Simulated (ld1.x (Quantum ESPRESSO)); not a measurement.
PBE RRKJ dataset for rhenium, scalar-relativistic all-electron reference.

ld1.x (Quantum ESPRESSO) 7.5 was run on this input:

```
&input
   title='Re', zed=75., rel=1, dft='PBE', iswitch=3,
   config='[Xe] 4f14 5d5 6s1.5 6p0',
   nld=3, rlderiv=2.25, eminld=-6.0, emaxld=5.0, deld=0.02
 /
 &inputp
   pseudotype=2, tm=.false., lloc=2,
   nlcc=.true., new_core_ps=.true.,
   file_pseudopw='Re.UPF', file_wfcaegen='ae.wfc', file_wfcncgen='nc.wfc', file_beta='beta', file_chi='chi'
 /
3
6S  1  0   1.50   0.00  2.05  2.05  0.0
5P  2  1   6.00   0.00  1.35  1.35  0.0
5D  3  2   5.00   0.00  1.80  1.80  0.0
 &test
   configts(1)='5p6 5d5 6s1.5 6p0'
 /
```

Command:

```bash
ld1.x < Re.in > Re.out
```

Resulting log (shortened: banner, matrices, multipoles, cross overlaps and the repeated all-electron block are left out):

```
[... start of the log left out ...]
     s(3S/3S) =  1.000000  <r> =   0.1974  <r2> =    0.0446  r(max) =   0.1818
     s(3P/3P) =  1.000000  <r> =   0.1979  <r2> =    0.0454  r(max) =   0.1795
     s(4S/4S) =  1.000000  <r> =   0.4405  <r2> =    0.2190  r(max) =   0.4148
     s(4P/4P) =  1.000000  <r> =   0.4686  <r2> =    0.2497  r(max) =   0.4306
     s(3D/3D) =  1.000000  <r> =   0.1792  <r2> =    0.0376  r(max) =   0.1470
     s(5S/5S) =  1.000000  <r> =   1.0358  <r2> =    1.2052  r(max) =   0.9347
     s(5P/5P) =  1.000000  <r> =   1.2081  <r2> =    1.6547  r(max) =   1.0592
     s(4D/4D) =  1.000000  <r> =   0.5000  <r2> =    0.2895  r(max) =   0.4415
     s(4F/4F) =  1.000000  <r> =   0.5805  <r2> =    0.4194  r(max) =   0.4148
     s(5D/5D) =  1.000000  <r> =   1.8901  <r2> =    4.2992  r(max) =   1.4120
     s(6S/6S) =  1.000000  <r> =   2.9597  <r2> =    9.9493  r(max) =   2.5093
     s(6P/6P) =  1.000000  <r> =   4.1511  <r2> =   19.8076  r(max) =   3.3872

     ------------------------ End of All-electron run ------------------------

     --------------------- Generating NC pseudopotential ---------------------

      Generating local pot.: lloc=2, matching radius rcloc =   1.8000

      Computing core charge for nlcc:

       r > 0.89 : true rho core
      Core charge pseudized with two Bessel functions
      Integrated core pseudo-charge :  24.95
     Message from routine compute phi:
     negative determinant

      ld=   0.576161 f2ae  0.920459 faenor  0.164073
           0        1276        1275   100.23444443975541

 %%%%%%%%%%%%%%%%%%%%%%%%%%%%%%%%%%%%%%%%%%%%%%%%%%%%%%%%%%%%%%%%%%%%%%%%%%%%%%
     Error in routine compute_chi (1):
     n is too large
 %%%%%%%%%%%%%%%%%%%%%%%%%%%%%%%%%%%%%%%%%%%%%%%%%%%%%%%%%%%%%%%%%%%%%%%%%%%%%%

     stopping ...
```

The run stopped because the Bessel-function wave could not be built (negative determinant in compute_phi), and the routine for χ then failed on it.

The run took about 0.19 s on one core of a shared server CPU.
